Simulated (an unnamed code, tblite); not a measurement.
Spin states of W(C(OH)H)(CO)5 (C₆H₂O₆W), formally d⁶, each relaxed with PBE0-D4/def2-SVP in the unnamed code. Electronic energies in the gas phase.

In the def2 sets W takes a core potential; there is no spin–orbit coupling. The xTB rows come from tblite. Correlated methods freeze 12 core orbitals; core or outer-core shells of W are correlated, in sets that lack core-valence functions. The rows differ in basis, and correlated rows in double-zeta sets carry the largest basis error.

Singlet geometry:

Cartesian coordinates in Å:
```
W 0.420 0.005 -0.110
C -1.531 -0.206 0.647
O -2.624 0.351 0.170
H -1.768 -0.828 1.537
H -3.412 0.114 0.682
C 2.371 0.193 -0.830
O 3.438 0.299 -1.229
C 0.148 2.055 -0.238
O -0.021 3.183 -0.312
C 0.650 -2.045 0.009
O 0.770 -3.181 0.083
C -0.315 -0.124 -2.042
O -0.733 -0.187 -3.104
C 1.114 0.149 1.829
O 1.492 0.223 2.908
```

Triplet geometry:

```xyz
15

W    -0.025    0.288    0.526
C     0.817   -0.532   -1.324
O     1.212   -1.824   -1.368
H     1.240    0.105   -2.119
H     1.707   -2.005   -2.178
C    -1.926    0.755    1.019
O    -3.026    0.995    1.225
C    -0.223   -1.629    1.279
O    -0.336   -2.683    1.704
C     0.302    2.172   -0.231
O     0.492    3.217   -0.660
C    -0.858   -0.345   -1.289
O    -1.525   -0.657   -2.205
C     0.863    0.894    2.308
O     1.285    1.249    3.314
```

Only these spin states were relaxed. A quintet, which d6 allows, wasn't run and may lie lower. The triplet has other bonds than the singlet, so the gap mixes isomer and spin.

Second-order perturbation terms are unreliable where d shells bring near-degenerate states, and here MP2/def2-SVP lies more than 0.4 eV from the median of the functionals without such a term.

```
              level  triplet − singlet (kJ/mol)  lowest of these                                   remarks
           GFN2-xTB                       137.6          singlet                                         –
        HF/def2-SVP                       179.1          singlet  test for broken spin undecided (singlet)
   PBE-D4/def2-TZVP                       179.3          singlet                                         –
r2SCAN-D4/def2-TZVP                       176.1          singlet                                         –
   B97M-V/def2-TZVP                       192.1          singlet                                         –
  PBE0-D4/def2-TZVP                       176.9          singlet                                         –
 BHLYP-D4/def2-TZVP                       191.5          singlet                                         –
       MP2/def2-SVP                       260.9          singlet  test for broken spin undecided (singlet)
```

```
  state  donor atoms  mean metal–ligand distance (Å)  range (Å)  Mulliken spin on the metal (PBE0)
singlet            6                           2.078  2.06–2.10                                  0
triplet            6                           2.085  2.02–2.19                               0.66
```

⟨S²⟩ at PBE0-D4/def2-TZVP: singlet 0.00 (pure 0.00), triplet 2.01 (pure 2.00).

Change of the triplet − singlet gap on mixing in exact exchange, in kJ/mol: PBE to PBE0 (25 % exact exchange) -2.4.

The xTB methods have no spin-polarisation term.

Run times (inputs of 15 atoms), wall time on Arm Neoverse V2: MP2/def2-SVP single point in the unnamed code (2 runs), 4.3 to 14 s each on 4 threads; r2SCAN-D4/def2-TZVP single point in the unnamed code (2 runs), 13 to 32 s each on 4 threads; BHLYP-D4/def2-TZVP single point in the unnamed code (2 runs), 16 to 34 s each on 4 threads; B97M-V/def2-TZVP single point in the unnamed code (2 runs), 29 to 63 s each on 4 threads; PBE0-D4/def2-SVP relaxation in the unnamed code (2 runs), 44 s to 4.6 min each on 4 threads. The times give a sense of scale, and aren't a controlled comparison. The hosts were shared, so the times are rough. The unnamed code was a development build.
